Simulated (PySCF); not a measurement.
Compound: C6H7OSi (doublet state).
Cartesian coordinates in Å at the GFN2-xTB level; atoms count from 1:
```
atom  x, y, z in Å
O1    -3.1066    0.0546    0.1214
C2    -1.7435    0.0299    0.0586
C3    -1.0573    1.2430    0.0579
C4     0.3159    1.2568   -0.0111
C5     1.0623    0.0688   -0.0744
Si6    2.8957    0.1023   -0.2320
C7     0.3498   -1.1388   -0.0719
C8    -1.0262   -1.1608   -0.0040
H9    -3.4458   -0.8481    0.1094
H10   -1.6262    2.1582    0.1113
H11    0.8339    2.2056   -0.0115
H12    3.6277   -1.1313   -0.0161
H13    3.5826    1.3466    0.0565
H14    0.8906   -2.0737   -0.1177
H15   -1.5575   -2.1050    0.0018
```

The hyperfine couplings belong to this conformer and change with its torsions.

The species is `c1c([SiH2])ccc(O)c1` [radical].

Computed, not measured: UKS B3LYP, pcH-1 on C H O Si, non-relativistic, mean-field spin-orbit, GIAO in PySCF. The structure is a single GFN2-xTB conformer in the gas phase; no vibrational or solvent corrections. Couplings are sensitive to structure, and on GFN2-xTB geometries they can be far from those on DFT ones, by a factor of two or more for some ions and for spin on atoms past the first row. Stability of the SCF solution: not tested.

Principal values of hyperfine tensors in MHz (contact, dipolar and spin–orbit terms together), for some of the nuclei:

```tsv
atom	isotope	A1	A2	A3
Si6	29Si	-412.10	-152.49	-152.37
H13	1H	-29.88	-15.82	-10.36
H12	1H	-29.78	-15.77	-10.28
C5	13C	-19.29	-7.75	-6.36
C7	13C	1.78	2.39	26.24
C2	13C	1.14	1.78	26.75
C4	13C	1.80	2.38	24.41
C8	13C	-14.95	-5.94	-5.14
```

(1) Split each tensor into its isotropic and traceless parts, and turn a_iso into mT with g = 2.0036.

(2) What spin density at the nucleus of C8 lies behind its contact coupling (g_N = 1.40482)?

(3) C3 (13C, g_N = 1.40482) isn't in the table. Its spin density at the nucleus is -0.007634 bohr⁻³. What is its contact coupling?

(4) Name the largest traceless tensor T of the table and describe it.

(5) In a single crystal, with the field along each principal axis of the tensor of H12 in turn, what first-order splitting does this nucleus give (isotropic g, quadrupole terms neglected)?

Answers

(1) a_iso = (A1 + A2 + A3)/3, Ti = Ai − a_iso; 1 mT corresponds to 28.042 MHz. The tensors hold a spin–orbit part: the run splits a_iso into a_FC + a_SO, and T includes its anisotropic share.

```json
{"atom": "Si6", "a_iso (MHz)": "-238.99", "a_FC": "-240.10", "a_SO": "1.11", "a_iso (mT)": "-8.522", "T1": "-173.11", "T2": "86.50", "T3": "86.62"}
{"atom": "H13", "a_iso (MHz)": "-18.69", "a_FC": "-18.71", "a_SO": "0.02", "a_iso (mT)": "-0.666", "T1": "-11.19", "T2": "2.86", "T3": "8.33"}
{"atom": "H12", "a_iso (MHz)": "-18.61", "a_FC": "-18.63", "a_SO": "0.02", "a_iso (mT)": "-0.664", "T1": "-11.17", "T2": "2.84", "T3": "8.33"}
{"atom": "C5", "a_iso (MHz)": "-11.13", "a_FC": "-11.16", "a_SO": "0.02", "a_iso (mT)": "-0.397", "T1": "-8.15", "T2": "3.38", "T3": "4.78"}
{"atom": "C7", "a_iso (MHz)": "10.13", "a_FC": "10.15", "a_SO": "-0.02", "a_iso (mT)": "0.361", "T1": "-8.35", "T2": "-7.75", "T3": "16.10"}
{"atom": "C2", "a_iso (MHz)": "9.89", "a_FC": "9.90", "a_SO": "-0.01", "a_iso (mT)": "0.353", "T1": "-8.75", "T2": "-8.11", "T3": "16.86"}
{"atom": "C4", "a_iso (MHz)": "9.53", "a_FC": "9.55", "a_SO": "-0.01", "a_iso (mT)": "0.340", "T1": "-7.73", "T2": "-7.15", "T3": "14.88"}
{"atom": "C8", "a_iso (MHz)": "-8.68", "a_FC": "-8.68", "a_SO": "0.00", "a_iso (mT)": "-0.309", "T1": "-6.27", "T2": "2.74", "T3": "3.54"}
```

(2) a_FC = (2μ0/3) gₑ μB g_N μN ρ(0)/(2S·h) = 800.24 MHz × g_N × ρ(0)/(2S), with ρ in bohr⁻³. With a_FC = -8.68 MHz and 2S = 1, ρ(0) = -0.007721 bohr⁻³.

(3) By the same relation, a_FC = -8.58 MHz. Its full tensor has the principal values -15.11, -5.68, -4.95 MHz.

(4) Si6: -173.1, 86.5, 86.6 MHz (the dipolar term alone has -172.1, 86.0, 86.1), axial, in the ratio +1:+1:−2, the form that spin in one p orbital centred on that nucleus gives (the nuclear moment is negative).

(5) 2 lines (I = 1/2), spaced by |A_i|/(g × 13.996): 1.06, 0.56, 0.37 mT along the axes of A1, A2 and A3.

Cost: the PySCF run behind this (15 atoms in its input) needed 84 s of wall time on one thread of Arm Neoverse V1, with a peak memory of 0.96 GiB. The host was shared with other jobs.
